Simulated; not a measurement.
Species: Pu81+. Configuration: [Ne] 3s2 3p1. All-electron calculation, Dirac Kohn-Sham, BLYP, spin-unpolarised, spherical densities, finite nucleus; open shells fill j = l - 1/2 first; Fermi nuclear charge, rms radius 5.8948 fm. Program: a radial shooting solver on a logarithmic mesh with Libxc functionals.

Spin-orbit splittings of the eigenvalues, e(l+1/2) - e(l-1/2), with zeta = 2 splitting/(2l+1) and mean radii in bohr:

| shell | occ. | splitting (eV) | zeta (eV) | <r> j=l-1/2 | <r> j=l+1/2 |
|---|---|---|---|---|---|
| 2p | 6 | 4373 | 2915 | 0.04358 | 0.05374 |
| 3p | 1 | 1203 | 802.3 | 0.1232 | 0.1383 |

Timing: the calculation behind this took 0.05 s (wall time) on one thread (processor not recorded).
